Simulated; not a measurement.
All-electron atom: the zinc ion Zn3+ in [Ar] 3d9. Calculated with a radial shooting solver on a logarithmic mesh with Libxc functionals: scalar-relativistic Kohn-Sham, LDA (Slater exchange, Perdew-Wang correlation), spin-unpolarised, spherical densities, point nucleus.

Normalised radial functions P(r) = r R(r), r in bohr:

```
   r/bohr * 1s, o 3s (the largest magnitude, 3.98, reaches the edge; | marks zero, & curves that meet)
 0.002709                             |o    *
 0.003444                             |o     *
 0.004343                             |o       *
 0.005521                             |o         *
 0.007019                             | o          *
 0.008923                             | o             *
  0.01134                             | o               *
  0.01442                             | o                  *
  0.01819                             |  o                    *
  0.02312                             |  o                      *
  0.02939                             |  o                       *
  0.03736                             | o                        *
   0.0475                             | o                      *
  0.06038                             o                     *
  0.07614                            o|                *
   0.0968                          o  |           *
   0.1231                         o   |      *
   0.1564                        o    |  *
   0.1989                         o   |*
   0.2528                            o*
   0.3214                             *  o
   0.4053                             *     o
   0.5152                             *        o
    0.655                             *        o
   0.8327                             *      o
    1.059                             *   o
    1.346                             * o
    1.697                             *o
    2.157                             &
    2.743                             &
```

1s: eigenvalue -9549.9 eV, 0 radial nodes, <r> = 0.0504 bohr, 90 % of the charge inside 0.0900 bohr. 3s: eigenvalue -170.53 eV, 2 radial nodes at r = 0.0653, 0.277 bohr, <r> = 0.679 bohr, 90 % of the charge inside 1.02 bohr.

Run time: the run behind this took 0.11 s (wall time) on one thread (processor not recorded).
